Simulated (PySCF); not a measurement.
Isomers of C6H7OP.

All values: B3LYP/def2-SVPD (PySCF) at GFN2-xTB geometries, gas phase, one conformer each. Core orbitals are frozen in the response; Δα² is half the sum of the squared differences of the principal polarisabilities.

Question: Rank by polarisability anisotropy Δα, lowest first.
A. `[CH3:1]/[CH:2]=[P:3]\[c:4]1[cH:5][cH:6][cH:7][o:8]1` with C2–P3–C4–C5 -175°
B. `[cH:1]1[o:2][cH:3][c:4]([CH:5]2[CH2:6][CH2:7]2)[p:8]1` with C3–C4–C5–C6 146°
C. `[CH:1]#[C:2][P@:3]1(=[O:4])[CH:5]=[CH:6][CH2:7][CH2:8]1` with C2–P3–C5–C6 -95°, C5–C6–C7–C8 -17°, C6–C7–C8–P3 23°, C2–P3–C8–C7 86°
D. `[cH:1]1[cH:2][p:3][c:4]([CH:5]2[CH2:6][CH2:7]2)[o:8]1` with P3–C4–C5–C6 -36°
E. `[CH3:1][O:2][c:3]1[cH:4][cH:5][cH:6][p:7][cH:8]1` with C1–O2–C3–C4 180°
F. `[CH3:1]/[CH:2]=[P:3]/[c:4]1[cH:5][cH:6][o:7][cH:8]1` with C2–P3–C4–C5 32°

Answer: C (3.84 Å³), B (5.90 Å³), D (6.80 Å³), E (8.59 Å³), F (9.88 Å³), A (10.88 Å³).

Question: Rank by HOMO–LUMO gap, lowest first.
A. `[CH3:1]/[CH:2]=[P:3]/[c:4]1[cH:5][cH:6][o:7][cH:8]1` with C2–P3–C4–C5 32°
B. `[cH:1]1[cH:2][p:3][c:4]([CH:5]2[CH2:6][CH2:7]2)[o:8]1` with P3–C4–C5–C6 -36°
C. `[CH:1]#[C:2][P@:3]1(=[O:4])[CH:5]=[CH:6][CH2:7][CH2:8]1` with C2–P3–C5–C6 -95°, C5–C6–C7–C8 -17°, C6–C7–C8–P3 23°, C2–P3–C8–C7 86°
D. `[CH3:1][O:2][c:3]1[cH:4][cH:5][cH:6][p:7][cH:8]1` with C1–O2–C3–C4 180°
E. `[CH3:1]/[CH:2]=[P:3]\[c:4]1[cH:5][cH:6][cH:7][o:8]1` with C2–P3–C4–C5 -175°
F. `[cH:1]1[o:2][cH:3][c:4]([CH:5]2[CH2:6][CH2:7]2)[p:8]1` with C3–C4–C5–C6 146°

Answer: E (4.33 eV), A (4.63 eV), D (4.93 eV), B (5.14 eV), F (5.47 eV), C (6.30 eV).

Question: Rank by mean static polarisability, lowest first.
A. `[CH3:1]/[CH:2]=[P:3]\[c:4]1[cH:5][cH:6][cH:7][o:8]1` with C2–P3–C4–C5 -175°
B. `[CH:1]#[C:2][P@:3]1(=[O:4])[CH:5]=[CH:6][CH2:7][CH2:8]1` with C2–P3–C5–C6 -95°, C5–C6–C7–C8 -17°, C6–C7–C8–P3 23°, C2–P3–C8–C7 86°
C. `[CH3:1][O:2][c:3]1[cH:4][cH:5][cH:6][p:7][cH:8]1` with C1–O2–C3–C4 180°
D. `[cH:1]1[cH:2][p:3][c:4]([CH:5]2[CH2:6][CH2:7]2)[o:8]1` with P3–C4–C5–C6 -36°
E. `[cH:1]1[o:2][cH:3][c:4]([CH:5]2[CH2:6][CH2:7]2)[p:8]1` with C3–C4–C5–C6 146°
F. `[CH3:1][O:2][c:3]1[cH:4][cH:5][p:6][cH:7][cH:8]1` with C1–O2–C3–C4 180°

Answer: B (13.31 Å³), E (13.72 Å³), D (14.01 Å³), C (14.76 Å³), F (15.00 Å³), A (15.55 Å³).

All values together:

```json
{"SMILES": "COc1ccpcc1", "μ (D)": "2.70", "HOMO (eV)": "-6.23", "LUMO (eV)": "-1.28", "α (Å³)": "15.00", "Δα (Å³)": "9.92"}
{"SMILES": "C#C[P@]1(=O)C=CCC1", "μ (D)": "5.01", "HOMO (eV)": "-7.52", "LUMO (eV)": "-1.21", "α (Å³)": "13.31", "Δα (Å³)": "3.84"}
{"SMILES": "C/C=P/c1ccoc1", "μ (D)": "1.47", "HOMO (eV)": "-6.26", "LUMO (eV)": "-1.63", "α (Å³)": "15.03", "Δα (Å³)": "9.88"}
{"SMILES": "c1cpc(C2CC2)o1", "μ (D)": "1.06", "HOMO (eV)": "-6.03", "LUMO (eV)": "-0.88", "α (Å³)": "14.01", "Δα (Å³)": "6.80"}
{"SMILES": "c1occ(C2CC2)p1", "μ (D)": "1.29", "HOMO (eV)": "-6.53", "LUMO (eV)": "-1.06", "α (Å³)": "13.72", "Δα (Å³)": "5.90"}
{"SMILES": "C/C=P\\c1ccco1", "μ (D)": "1.61", "HOMO (eV)": "-6.06", "LUMO (eV)": "-1.73", "α (Å³)": "15.55", "Δα (Å³)": "10.88"}
{"SMILES": "COc1cccpc1", "μ (D)": "1.49", "HOMO (eV)": "-6.49", "LUMO (eV)": "-1.56", "α (Å³)": "14.76", "Δα (Å³)": "8.59"}
```

Conformers: `[CH3:1][O:2][c:3]1[cH:4][cH:5][p:6][cH:7][cH:8]1` with C1–O2–C3–C4 180°; `[CH:1]#[C:2][P@:3]1(=[O:4])[CH:5]=[CH:6][CH2:7][CH2:8]1` with C2–P3–C5–C6 -95°, C5–C6–C7–C8 -17°, C6–C7–C8–P3 23°, C2–P3–C8–C7 86°; `[CH3:1]/[CH:2]=[P:3]/[c:4]1[cH:5][cH:6][o:7][cH:8]1` with C2–P3–C4–C5 32°; `[cH:1]1[cH:2][p:3][c:4]([CH:5]2[CH2:6][CH2:7]2)[o:8]1` with P3–C4–C5–C6 -36°; `[cH:1]1[o:2][cH:3][c:4]([CH:5]2[CH2:6][CH2:7]2)[p:8]1` with C3–C4–C5–C6 146°; `[CH3:1]/[CH:2]=[P:3]\[c:4]1[cH:5][cH:6][cH:7][o:8]1` with C2–P3–C4–C5 -175°; `[CH3:1][O:2][c:3]1[cH:4][cH:5][cH:6][p:7][cH:8]1` with C1–O2–C3–C4 180°.

Cost: 7 timed runs behind this (TDDFT B3LYP/def2-SVPD; inputs of 15 atoms) took 28 s to 2.2 min of wall time each (median 47 s), on one thread of Arm Neoverse V1 or Intel Xeon 6975P-C (where recorded). Some hosts were shared, so the times are rough.
